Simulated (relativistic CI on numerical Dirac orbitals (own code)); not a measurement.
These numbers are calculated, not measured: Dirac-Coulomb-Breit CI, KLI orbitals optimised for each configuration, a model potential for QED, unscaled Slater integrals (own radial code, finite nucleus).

Configuration list (outside the closed core 1s2): 2s2.2p2, 2s.2p3, 2p4, 2s2.2p.3s, 2s2.2p.3p, 2s2.2p.3d, 2p3.3s, 2p3.3p, 2s.2p2.3s, 2p3.3d, 2s.2p2.3p, 2s2.2p.4s, 2s2.2p.4p, 2s.2p2.3d, 2s2.2p.4d, 2s2.3s2, 2s2.2p.4f, 2s2.3s.3p, 2s2.3s.3d, 2s2.2p.5s, 2s2.3p2, 2s2.2p.5p, 2s2.2p.5d, 2s2.2p.5f, 2s2.2p.5g, 2s2.3p.3d, 2s2.3d2, 2s.2p.3s2, 2s.2p2.4s, 2s.2p2.4p, 2s.2p.3s.3p, 2s.2p2.4d, 2s.2p2.4f, 2s.2p.3s.3d, 2s.2p.3p2, 2s.2p.3p.3d. Levels of other configurations are missing.

At this charge energies of transitions that change n are usually good to better than 1 %, and those within a shell (Δn = 0) to a few per cent.

Outline of the computed level scheme of Hs CIII. Lowest level of each configuration: 2s2.2p2 3P_0 at 0.0 eV; 2s.2p3 3P°_2 at 9726.3 eV; 2p4 3P_2 at 19683.6 eV; 2s2.2p.3s 3P°_0 at 27367.3 eV; 2s2.2p.3p 3D_1 at 27516.1 eV; 2s.2p2.3s 5P_1 at 27901.8 eV; 2s.2p2.3p 3P°_1 at 28072.4 eV; 2s2.2p.3d 3F°_2 at 30370.1 eV; 2s.2p2.3d 3D_1 at 30910.7 eV.

Some strong electric-dipole decays among the lowest 41 levels: 2s2.2p.3d 3D°_1 → 2s2.2p2 3P_0 (1.1e+16 s⁻¹); 2s.2p2.3d 3D_3 → 2s.2p3 3P°_2 (7.3e+15 s⁻¹); 2s2.2p.3d 3F°_3 → 2s2.2p2 1D_2 (7.3e+15 s⁻¹); 2s2.2p.3d 3P°_2 → 2s2.2p2 3P_1 (6.6e+15 s⁻¹); 2s.2p2.3d 3D_2 → 2s.2p3 1P°_1 (6.6e+15 s⁻¹); 2s.2p2.3p 3P°_1 → 2s2.2p2 3P_0 (3.2e+15 s⁻¹); 2s2.2p.3s 3P°_0 → 2s2.2p2 3P_1 (1.8e+15 s⁻¹); 2s.2p2.3s 3P_0 → 2s.2p3 1P°_1 (1.8e+15 s⁻¹).

LS names give the leading component of a level, which can be under half, so a name can repeat, a term be missing and a line seem to break the LS rules.

Time and hardware: the run behind this needed 3.7 s of wall time on one thread (processor not recorded).
